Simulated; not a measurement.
Values are calculated unless marked as measured or tabulated.
All-electron atom: Th2+ in [Rn] 5f1 7p1 (not the ground configuration). Code: a radial shooting solver on a logarithmic mesh with Libxc functionals. Model: scalar-relativistic Kohn-Sham, r2SCAN, spin-polarised, spherical densities, finite nucleus; open shells are filled with parallel spins first (spin-orbit coupling, left out, can overturn this in heavy ions); meta-GGA in the generalised Kohn-Sham scheme; Fermi nuclear charge, rms radius 5.7848 fm.

Radial electron density D(r) = 4 pi r^2 rho(r):

```
   r/bohr * D(r) (the largest magnitude, 171, reaches the edge; | marks zero)
 0.001465 |         *
 0.002018 |              *
 0.002779 |                    *
 0.003827 |                            *
 0.005312 |                                   *
 0.007315 |                                        *
  0.01007 |                                        *
  0.01387 |                                     *
  0.01911 |                                    *
  0.02652 |                                          *
  0.03652 |                                                     *
   0.0503 |                                                      *
  0.06927 |                                             *
  0.09616 |                                                *
   0.1324 |                                                    *
   0.1824 |                                    *
   0.2511 |                                  *
   0.3458 |                                   *
   0.4801 |                 *
   0.6611 |           *
   0.9105 |       *
    1.254 |   *
    1.741 | *
    2.397 |*
    3.301 *
    4.546 *
     6.26 *
     8.69 *
```

D(r) has 4 maxima, at r = 0.00893, 0.0436, 0.122, 0.304 bohr, and minima at 0.0179, 0.0775, 0.216 bohr, inside which lie 1.85, 10.91, 30.05 electrons.

The calculation behind this needed 0.22 s on one thread (processor not recorded).
